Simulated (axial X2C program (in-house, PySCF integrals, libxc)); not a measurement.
**Spin–orbit effects down a group: molecules with Al, CCSD(T)**

All values come from calculations with an in-house all-electron X2C program for linear molecules (integrals from PySCF), spin-free (one-electron X2C) or two-component (2c: spin–orbit coupling with atomic mean-field Coulomb and Gaunt terms, which also bring small scalar terms), in Dyall basis sets with cores contracted in-house; open shells are unrestricted.

Basis sets: Al dyall-v3z, At dyall-cv3z, Br dyall-cv3z, Cl dyall-av3z, I dyall-cv3z. Frozen shells (counts by l): AlCl Cl 2s1p, Al 2s1p, 10 electrons correlated; AlBr Br 3s2p1d, Al 2s1p, 10 electrons correlated; AlI I 4s3p2d, Al 2s1p, 10 electrons correlated; AlAt At 5s4p3d1f, Al 2s1p, 10 electrons correlated. Coupled cluster in natural virtuals with an MP2 remainder. Where the outer core of a metal is frozen, bonds come out longer and ionisation energies lower.

```tsv
molecule	spin-free state	Re (Å)	ωe (cm⁻¹)	De (eV)	2c state	Re 2c (Å)	ωe 2c (cm⁻¹)	De 2c (eV)
AlCl	M_S = 0, Λ = 0	2.158	472.9	5.09	Ω = 0	2.159	473.0	5.05
AlBr	M_S = 0, Λ = 0	2.316	378.8	4.48	Ω = 0	2.317	378.4	4.33
AlI	M_S = 0, Λ = 0	2.558	317.4	3.79	Ω = 0	2.560	316.1	3.50
AlAt	M_S = 0, Λ = 0	2.647	292.5	3.49	Ω = 0	2.666	282.3	2.75
```

Each entry is the lowest single determinant of a limited PBE0 search at one distance. De goes to single-determinant-based atoms at the same level (for ions the charge split of lowest energy) and is withheld (n/a) where an atom does not fit its ground term or J level. Main or longest-lived isotopes.

Timing: 8 timed runs behind this (inputs of 2 atoms) needed 17 to 73 s of wall time each (median 31 s), on 1 to 2 threads of various Arm Neoverse and Intel Xeon processors. The hosts were shared, so the times are rough.
